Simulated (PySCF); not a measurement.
Spectra and structures to be paired. Theory: TDDFT B3LYP/def2-SVPD, vertical, gas phase, core orbitals frozen in the response in PySCF 2.14.0, density-fitted response routines. Geometries: GFN2-xTB; one conformer of each isolated species. Triplets are in the Tamm–Dancoff approximation.

A. `O=CC([SiH3])([SiH3])[SiH3]`
B. `ClC/C=C\NC(C)=O`
C. `C[Si]1(C)C[SiH2]C1`
D. `C#C[C@@H]1C(=O)[SiH2][C@@H]1[SiH3]`
E. `O=C(Cl)C(F)(F)C(F)(F)F`

Lowest singlet levels (six at most, fewer where fewer were computed) with oscillator strengths:

1. 4.30 eV (f 0.000); 5.88 eV (f 0.000); 6.42 eV (f 0.007); 6.59 eV (f 0.046); 6.83 eV (f 0.000); 6.93 eV (f 0.006); T1 3.77 eV
2. 3.22 eV (f 0.001); 4.94 eV (f 0.001); 5.07 eV (f 0.045); 5.29 eV (f 0.012); 5.70 eV (f 0.030); 5.77 eV (f 0.003); T1 2.62 eV
3. 4.75 eV (f 0.001); 5.76 eV (f 0.001); 6.52 eV (f 0.041); 7.56 eV (f 0.023); 8.16 eV (f 0.076); 8.41 eV (f 0.002); T1 4.21 eV
4. 6.39 eV (f 0.003); 6.66 eV (f 0.024); 7.03 eV (f 0.015); 7.08 eV (f 0.002); 7.09 eV (f 0.018); 7.17 eV (f 0.032); T1 6.18 eV
5. 5.09 eV (f 0.024); 5.11 eV (f 0.337); 5.80 eV (f 0.013); 6.15 eV (f 0.079); 6.30 eV (f 0.007); 6.36 eV (f 0.002); T1 3.61 eV

Question: Match each spectrum to its molecule.

Answer: 1 = A, 2 = D, 3 = E, 4 = C, 5 = B.
- A: S1 at 4.30 eV, HOMO→LUMO (98%); S1 has the pattern of n→π* at C=O; HOMO -7.58 and LUMO -1.58 eV.
- B: S1 at 5.09 eV, HOMO-1→LUMO (82%); Löwdin shares by element: HOMO carbon 50% or more, nitrogen 22%, oxygen 9% (atoms not listed hold the other 20%); LUMO carbon 46% or more, chlorine 15% (atoms not listed hold the other 39%); HOMO -6.69 and LUMO -1.19 eV.
- C: S1 at 6.39 eV, HOMO→LUMO (98%); Löwdin shares by element: HOMO carbon 37% or more, silicon 29% (atoms not listed hold the other 34%); LUMO (one of a set within 0.03 eV) silicon 26% or more, carbon 22% or more, hydrogen 10% or more (atoms not listed hold the other 41%); HOMO -7.26 and LUMO 0.18 eV; point group C2v.
- D: S1 at 3.22 eV, HOMO→LUMO (97%); Löwdin shares by element: HOMO oxygen 40%, carbon 28% or more, silicon 12% or more (atoms not listed hold the other 20%); LUMO carbon 42% or more, oxygen 29%, silicon 10% or more (atoms not listed hold the other 20%); HOMO -6.69 and LUMO -1.96 eV.
- E: S1 at 4.75 eV, HOMO→LUMO (98%); S1 has the pattern of n→π* at C=O; HOMO -9.43 and LUMO -2.92 eV.

Run times: 5 timed runs behind this (TDDFT B3LYP/def2-SVPD; inputs of 10 to 18 atoms) took 52 to 95 s of wall time each (median 75 s), on one thread of various Arm Neoverse and Intel Xeon processors (where recorded). Some hosts were shared with other jobs.
